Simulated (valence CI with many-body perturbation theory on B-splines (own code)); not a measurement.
## E1 transitions of Sg LXXV

Method: configuration interaction combined with many-body perturbation theory (CI+MBPT): four valence electrons over a frozen Dirac-Fock core [Ar] 3d10, radial functions for each j: 11 s, 11 p, 10 d, 8 f, 5 g, 2 h, with the one-electron correlation potential Σ1 (screened to all orders), the two-electron term Σ2, the three-electron term Σ3, Breit, model QED; selected single and double excitations, second order for the rest, scaled by the run's own slope (own B-spline code, finite nucleus).

The last digits are not significant, and no measured levels were compared; by estimate large intervals hold to a few tenths of a per cent, small ones and those within an open d or f shell to about a per cent. Among the levels kept, up to 590 cm⁻¹ of a level comes from second order outside the variational space, and about a tenth of that is noise between levels of different J, which matters for small intervals.

Lines 51 to 100 of 580 in falling wavelength, among levels below 19566 × 10³ cm⁻¹, chosen from the strongest by gf and those to the six lowest levels. Wavelengths and rates use the calculated energies. Electric multipoles are in the length gauge, E1 and E2 with the static RPA response of the core. Weak lines are less certain than strong ones. Lines between different terms over intervals too small for the method are left out, as are lines whose strength nearly cancels. Where a level lies close to another of its J and parity, the split of strength between their lines is uncertain. The highest levels of a list are the least certain.

Levels are named by their leading jj configuration (3d3/2^4 stands for four electrons in 3d with j = 3/2), which in mixed levels can hold well under half, so a name can repeat and another be missing. Letters in brackets count levels of one name in rising energy.

```csv
λ vac (Å),Upper,Lower,A (s⁻¹),S (a.u.) with core polarisation,S without
62.09,(4s 4p1/2 4p3/2 4f7/2) J=3 [d],(4s^2 4p3/2 4f7/2) J=2,7.72e+10,6.39e-02,6.69e-02
61.99,(4p1/2^2 4p3/2 4d5/2) J=1,(4s 4p1/2 4p3/2 4d5/2) J=2 [c],1.00e+11,3.54e-02,3.72e-02
61.75,(4p1/2^2 4p3/2 4d5/2) J=2,(4s 4p1/2 4p3/2 4d5/2) J=2 [b],6.20e+10,3.60e-02,3.79e-02
61.60,(4s 4p1/2^2 4d5/2) J=2,(4s^2 4p1/2 4d5/2) J=3,9.64e+10,5.56e-02,5.83e-02
61.56,(4s 4p1/2^2 4d3/2) J=2,(4s^2 4p1/2 4d3/2) J=2,6.44e+10,3.71e-02,3.89e-02
61.32,(4p1/2^2 4p3/2 4d5/2) J=1,(4s 4p1/2 4p3/2 4d5/2) J=1 [c],6.89e+10,2.35e-02,2.47e-02
61.29,(4s 4p1/2 4p3/2 4f7/2) J=4 [c],(4s^2 4p3/2 4f7/2) J=4,3.44e+10,3.52e-02,3.69e-02
61.22,(4s 4p1/2 4p3/2 4d5/2) J=3 [d],(4s^2 4p3/2 4d5/2) J=3,5.63e+10,4.46e-02,4.69e-02
61.19,(4s 4p1/2 4d3/2 4d5/2) J=3 [d],(4s^2 4d3/2 4d5/2) J=4,4.22e+10,3.34e-02,3.50e-02
61.05,(4s 4p1/2 4p3/2 4f7/2) J=3 [c],(4s^2 4p3/2 4f7/2) J=4,7.09e+10,5.58e-02,5.85e-02
61.03,(4p1/2^2 4d3/2^2) J=2,(4s 4p1/2 4d3/2^2) J=3,1.19e+11,6.67e-02,7.01e-02
60.76,(4s 4p1/2 4p3/2 4f7/2) J=4 [c],(4s^2 4p3/2 4f7/2) J=3,3.02e+10,3.01e-02,3.15e-02
60.70,(4s 4p1/2 4p3/2 4d5/2) J=4 [b],(4s^2 4p3/2 4d5/2) J=4,3.40e+10,3.38e-02,3.54e-02
60.53,(4s 4p1/2 4p3/2 4f7/2) J=5 [c],(4s^2 4p3/2 4f7/2) J=5,5.78e+10,6.96e-02,7.30e-02
60.38,(4s 4p1/2 4p3/2 4d5/2) J=2 [d],(4s^2 4p3/2 4d5/2) J=3,7.44e+10,4.04e-02,4.24e-02
60.13,(4s 4p1/2 4p3/2 4f5/2) J=3 [d],(4s^2 4p3/2 4f5/2) J=4,7.13e+10,5.35e-02,5.62e-02
60.03,(4s 4p1/2 4p3/2 4f5/2) J=2 [c],(4s^2 4p3/2 4f5/2) J=3,4.57e+10,2.44e-02,2.56e-02
59.95,(4s 4p1/2 4p3/2 4f7/2) J=4 [d],(4s^2 4p3/2 4f7/2) J=5,6.54e+10,6.26e-02,6.56e-02
59.92,(4p1/2^2 4p3/2 4d5/2) J=2,(4s 4p1/2 4p3/2 4d5/2) J=3 [b],7.79e+10,4.13e-02,4.34e-02
59.89,(4p1/2^2 4p3/2 4d5/2) J=3,(4s 4p1/2 4p3/2 4d5/2) J=4 [c],6.80e+10,5.04e-02,5.30e-02
59.42,(4s 4p1/2^2 4p3/2) J=1,(4s^2 4p1/2 4p3/2) J=2,1.18e+11,3.67e-02,3.85e-02
58.69,(4s 4p1/2 4p3/2 4d5/2) J=3 [c],(4s^2 4p3/2 4d5/2) J=4,7.46e+10,5.21e-02,5.47e-02
58.03,(4s 4p1/2 4p3/2^2) J=2 [b],(4s^2 4p3/2^2) J=2,4.56e+10,2.20e-02,2.31e-02
57.95,(4p1/2^2 4p3/2 4d5/2) J=2,(4s 4p1/2 4p3/2 4d5/2) J=3 [a],5.02e+10,2.41e-02,2.53e-02
57.83,(4s 4p1/2 4p3/2 4d5/2) J=4 [c],(4s^2 4p3/2 4d5/2) J=4,3.14e+10,2.69e-02,2.82e-02
57.63,(4s 4p1/2 4p3/2 4d3/2) J=2 [d],(4s^2 4p3/2 4d3/2) J=3,8.31e+10,3.93e-02,4.12e-02
57.60,(4p1/2^2 4p3/2 4d5/2) J=4,(4s 4p1/2 4p3/2 4d5/2) J=5,1.36e+11,1.15e-01,1.21e-01
57.60,(4s 4p1/2^2 4p3/2) J=1,(4s^2 4p1/2 4p3/2) J=1,3.57e+10,1.01e-02,1.06e-02
57.56,(4p1/2^2 4p3/2^2) J=2,(4s 4p1/2 4p3/2^2) J=3,1.30e+11,6.14e-02,6.45e-02
57.09,(4p1/2^2 4p3/2 4d5/2) J=3,(4s 4p1/2 4p3/2 4d5/2) J=4 [b],5.86e+10,3.77e-02,3.96e-02
56.93,(4p1/2^2 4p3/2 4d3/2) J=3,(4s 4p1/2 4p3/2 4d3/2) J=4,1.57e+11,1.00e-01,1.05e-01
56.58,(4p1/2^2 4d3/2^2) J=2,(4s 4p1/2 4d3/2^2) J=2 [a],5.48e+10,2.45e-02,2.57e-02
56.27,(4p1/2^2 4p3/2 4d3/2) J=2,(4s 4p1/2 4p3/2 4d3/2) J=3 [a],1.06e+11,4.65e-02,4.88e-02
53.30,(4p1/2^2 4p3/2 4d5/2) J=4,(4s 4p1/2 4p3/2 4d5/2) J=4 [a],5.41e+10,3.63e-02,3.81e-02
52.64,(4p1/2^2 4p3/2 4d3/2) J=1,(4s 4p1/2 4p3/2 4d3/2) J=2 [a],1.02e+11,2.20e-02,2.31e-02
49.55,(4s 4p1/2^2 4d3/2) J=1,(4s 4p1/2^2 4p3/2) J=1,6.51e+10,1.17e-02,1.22e-02
48.20,(4s 4p1/2^2 4d3/2) J=2,(4s 4p1/2^2 4p3/2) J=1,1.35e+10,3.74e-03,3.91e-03
47.21,(4p1/2^2 4p3/2 4d3/2) J=2,(4p1/2^2 4p3/2^2) J=2,6.89e+10,1.79e-02,1.87e-02
46.88,(4s^2 4p1/2 4d3/2) J=2,(4s^2 4p1/2 4p3/2) J=2,5.83e+10,1.48e-02,1.54e-02
46.66,(4s 4p1/2 4d3/2 4d5/2) J=4 [b],(4s 4p1/2 4p3/2 4d5/2) J=4 [b],5.75e+10,2.59e-02,2.70e-02
45.73,(4s^2 4p1/2 4d3/2) J=2,(4s^2 4p1/2 4p3/2) J=1,3.79e+09,8.95e-04,9.29e-04
45.38,(4s 4p1/2^2 4d3/2) J=1,(4s 4p1/2^2 4p3/2) J=2,1.91e+10,2.65e-03,2.76e-03
44.24,(4s 4p1/2^2 4d3/2) J=2,(4s 4p1/2^2 4p3/2) J=2,6.97e+10,1.49e-02,1.55e-02
44.11,(4s 4p1/2 4d3/2 4d5/2) J=5,(4s 4p1/2 4p3/2 4d5/2) J=5,7.82e+10,3.64e-02,3.79e-02
43.03,(4s^2 4d3/2 4f5/2) J=4,(4s^2 4d3/2 4d5/2) J=4,4.57e+10,1.62e-02,1.68e-02
40.79,(4s^2 4p1/2 4d3/2) J=1,(4s^2 4p1/2 4p3/2) J=1,4.28e+10,4.30e-03,4.47e-03
39.59,(4s^2 4d3/2 4f7/2) J=5,(4s^2 4p3/2 4f5/2) J=4,5.91e+10,1.99e-02,2.06e-02
38.85,(4s 4p1/2 4p3/2 4f7/2) J=5 [b],(4s 4p1/2 4p3/2 4d5/2) J=4 [c],4.89e+10,1.56e-02,1.61e-02
38.85,(4s 4p1/2 4p3/2 4f7/2) J=3 [c],(4s 4p1/2 4p3/2 4d5/2) J=2 [d],2.35e+11,4.75e-02,4.92e-02
38.78,(4s^2 4p3/2 4f7/2) J=3,(4s^2 4p3/2 4d5/2) J=3,1.05e+11,2.11e-02,2.19e-02
```

The calculation behind this took 2.6 min of wall time on one thread of Arm Neoverse V1. The host was shared, so the time is rough.
